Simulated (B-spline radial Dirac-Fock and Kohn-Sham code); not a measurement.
# Radiative decay of the 2p1/2 hole in Cm

System: atomic curium, [Rn] 5f5 6d3 7s2 (not the ground configuration).

These are calculated numbers from a B-spline atomic structure program; the model is independent-particle radiative and Coulomb Auger rates from relativistic LDA hole-state orbitals, with Dirac-Fock energies.

```
 line  multipole  energy (eV)  rate (s⁻¹)  share (%)
L2-M1         E1      17305.5    1.68e+14       2.11
L2-M3         E2      18804.1    9.32e+12      0.117
L2-M4         E1      19424.0    6.01e+15       75.3
L2-N1         E1      21959.5    4.67e+13      0.585
L2-N3         E2      22437.7    2.90e+12     0.0364
L2-N4         E1      22726.8    1.40e+15       17.6
L2-N6         E2      23162.9    9.86e+12      0.124
L2-O1         E1      23262.1    1.27e+13      0.159
L2-O4         E1      23524.2    2.99e+14       3.75
L2-P1         E1      23601.5    2.80e+12     0.0351
L2-P4         E1      23665.9    9.21e+12      0.115
```

The listed lines hold 100.0 % of the radiative rate. The radiative width is 5.25 eV in the length form and 5.38 eV in the velocity form; the two differ because the transition energies are not eigenvalue differences of the potential that gave the orbitals.
